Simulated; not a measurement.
Ideal-gas functions of AlH5OSi2, SMILES `[SiH3][SiH]1[O][AlH]1` at 600 K and 1 bar, from a frequency run at PBE0-D4/def2-TZVP.

Molar mass 104.19 g/mol, point group C1 (symmetry number 1), electronic degeneracy 1, moments of inertia 53.817, 306.768, 316.925 u Å². Harmonic wavenumbers (cm⁻¹, unscaled): 93, 107, 157, 360, 402, 432, 472, 486, 527, 643, 714, 778, 843, 879, 929, 939, 1948, 2169, 2204, 2216, 2222.

Use S(trans) = R[1.5 ln M + 2.5 ln T − 1.1517]; rotational temperatures θ = 24.2544 K / I; S(rot) = R[ln(√π/σ · √(T³/θAθBθC)) + 1.5]; for each mode x = 1.438777 ν̃/T, S = R[x/(eˣ − 1) − ln(1 − e⁻ˣ)] and H = RT x/(eˣ − 1); 1 cm⁻¹ = 0.0119627 kJ/mol; R = 8.31446 J/(mol·K).

Task: By hand: the entropy, in J/(mol·K).

Result: Translation 181.3. Rotation: θ = 0.4507, 0.0791, 0.0765 K, giving 121.6. Vibration, mode by mode: 20.81, 19.65, 16.49, 9.79, 8.93, 8.38, 7.71, 7.50, 6.90, 5.49, 4.79, 4.24, 3.75, 3.50, 3.19, 3.13, 0.45, 0.29, 0.27, 0.26, 0.26, in all 135.8. Electronic 0.0. Sum 438.7 J/(mol·K).

Task: By hand: H − E and G − E in kJ/mol, counted from the electronic energy.

Result: Zero-point energy ½ × 19520 × 0.0119627 = 116.8; thermal vibration 41.8; translation, rotation and pV give 4 RT = 20.0. H − E = 178.6 kJ/mol, and G − E = 178.6 − 600 × 438.7/1000 = -84.6 kJ/mol.

Vibration gives 31 % of the entropy, 40.5 J/(mol·K) of it from the modes under 150 cm⁻¹: soft modes count most, and the harmonic formula is weakest for them. The sum counts one conformer and one mirror image; others add a mixing term.

Wall-clock times of runs on this molecule (9 atoms): PBE0-D4/def2-TZVP relaxation, 41 s; PBE0-D4/def2-TZVP vibrational analysis, 2.3 min. They ran on 2 threads of Arm Neoverse V2. The hosts were shared, and the program was a development build.
